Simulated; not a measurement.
Consider the formal loss of a carbene: `C[CH2][SbH][SH]` → `[CH2]` (triplet) + `[CH3][SbH][SH]`.

Isolated molecules relaxed with PBE0-D4/def2-TZVP; ΔE leaves out vibrations. CBS: MP2 limit from def2 TZ/QZ plus the TZ coupled-cluster correction, frozen cores. This one scheme is used for every species. Functionals use def2-TZVPP. Triplets are unrestricted, without spin–orbit coupling. def2 core potentials past Kr. For Sb outer-core shells are correlated without core-valence functions, which leaves a few kJ/mol of doubt a bond. Each species was taken in one conformer, which may not be the lowest.

```
             level  ΔE (kJ/mol)
         r2SCAN-D4        407.7
              PBE0        423.0
CCSD(T)/def2-TZVPP        421.2
SCS-MP2/def2-QZVPP        443.6
```

(1) What does CCSD(T)/CBS give? (Best estimate.)

Largest T1 diagnostic among the species: 0.012.

Answers

(1) Computed: +433.1 kJ/mol. The listed levels differ from it by -25.4, -10.1, -11.9, 10.5 kJ/mol.

The D4 term adds +10.8 kJ/mol with B3LYP and +5.8 kJ/mol with PBE0; it sums over pairs of atoms, weighted by their polarisabilities, and B3LYP, whose exchange is more repulsive, gets the larger term. In def2-TZVPP, CCSD(T) changes the Hartree–Fock value by +140.7 kJ/mol (the triples alone add +11.7 kJ/mol) and MP2 changes it by +155.3 kJ/mol. From PBE to PBE0 (25 % exact exchange), in def2-TZVPP and without D4, ΔE moves by −7.9 kJ/mol.

B3LYP here is the variant with VWN-RPA as its local correlation; programs differ in this.

CCSD(T)/CBS has its own doubt, a few kJ/mol and more with outer-core shells, so smaller differences from it don't rank the levels.

Wall-clock times of runs on species here (3 to 11 atoms): PBE0-D4/def2-TZVPP single point (3 runs), 0.5 to 3.5 s each on 2 to 4 threads; CCSD(T)/def2-QZVPP single point, 5.5 s on 2 threads; PBE0-D4/def2-TZVP relaxation (3 runs), 2.4 to 30 s each on 2 to 4 threads; CCSD(T)/def2-TZVPP single point (3 runs), 1 s to 3.8 min each on 2 to 4 threads. They ran on AMD EPYC 7R13 or Arm Neoverse V1. The hosts were shared, so the times are rough. The program was a development build.
